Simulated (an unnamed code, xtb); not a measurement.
PBE-D3(BJ) against PBE0-D3(BJ) for SiH2(Me)2 (SMILES C[SiH2]C), multiplicity 1. Each level is taken at its own relaxed geometries (xtb for GFN2-xTB; the unnamed code for the rest; where no basis is named, def2-TZVP; correlated levels with the program's default frozen cores; DFT functionals carry a dispersion term only where D3 is named).

The structure compared is the lowest at PBE0-D3(BJ) among those that both levels reach and that pass the checks made (modes over 15 cm⁻¹, clear bonding, no singlet with degenerate open orbitals and, where defined, T1 under 0.022 for singlets or 0.03 for open shells and <S²> within 0.1 of the pure value). Its geometry at PBE0-D3(BJ):

```xyz
11

Si     0.0594    -0.5790    -0.4352
C      1.4507     0.6224    -0.0826
C     -1.5043    -0.1000     0.4752
H      0.4722    -1.9523    -0.0266
H     -0.2091    -0.6132    -1.9016
H      1.1796     1.6340    -0.3946
H      2.3602     0.3374    -0.6163
H      1.6806     0.6487     0.9854
H     -2.3121    -0.8049     0.2659
H     -1.8396     0.8959     0.1751
H     -1.3377    -0.0889     1.5552
```
Charge 0, spin multiplicity 1.

| quantity | GFN2-xTB | PBE-D3(BJ) | PBE0-D3(BJ) | MP2 | PBE-D3(BJ) − PBE0-D3(BJ) |
|---|---|---|---|---|---|
| CC[SiH3] (Cs) above C[SiH2]C (C2v) (kcal/mol) | -3.3 | 12.4 | 12.5 | 12.6 | -0.1 |
| mean C–H bond (Å) | 1.086 | 1.100 | 1.093 | 1.092 | +0.007 |
| mean C–Si bond (Å) | 1.899 | 1.883 | 1.872 | 1.874 | +0.011 |
| mean Si–H bond (Å) | 1.470 | 1.500 | 1.491 | 1.483 | +0.009 |
| highest mode (cm⁻¹) | 3045 | 3057 | 3138 | 3165 | -80 |
| harmonic zero-point energy (kcal/mol) | 55.86 | 54.92 | 56.48 | 57.23 | -1.56 |

Energy differences are electronic, without zero-point terms. The ab initio and DFT runs are restricted. MP2 started from a stationary point reached with PBE0-D3(BJ)/def2-TZVP. Only some starts were tried; other isomers or loose complexes may lie lower. Modes are matched by rank, not by symmetry. 

PBE0-D3(BJ) is itself an approximate functional, so these are differences between two approximations. Differences are taken before rounding.
Bonds are judged by distance (1.2 times the sum of covalent radii, 1.32 for bridging hydrogen, 1.5 where pieces are held stiffly; atoms across a flat four-ring of two O, N, S or halogen bridges, and doubly bridged s-block atoms, are not joined).
